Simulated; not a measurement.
Values are calculated unless marked as measured or tabulated.
Question: Code: a radial shooting solver on a logarithmic mesh with Libxc functionals. Model: scalar-relativistic Kohn-Sham, exchange-only LDA, spin-unpolarised, spherical densities, finite nucleus; Fermi nuclear charge, rms radius of each element as measured or else 0.836 A^(1/3) + 0.57 fm. Response by self-consistent Sternheimer equations with the Hartree and adiabatic exchange-only LDA kernel, the relativistic mass of each level held fixed and spin-orbit coupling left out. Estimate the static dipole polarisabilities of I5+ ([Kr] 4d10 5s2) and I3+ ([Kr] 4d10 5s2 5p2) and the C6 coefficients of the three pairs.

Answer: alpha = 5.725 and 10.10 bohr^3; C6 = 21.05 (I5+-I5+), 34.70 (I5+-I3+), 57.79 (I3+-I3+) hartree bohr^6.

Of two timed runs behind this, the shorter needed 0.55 s of wall time and the longer 0.64 s, on one thread (processor not recorded).
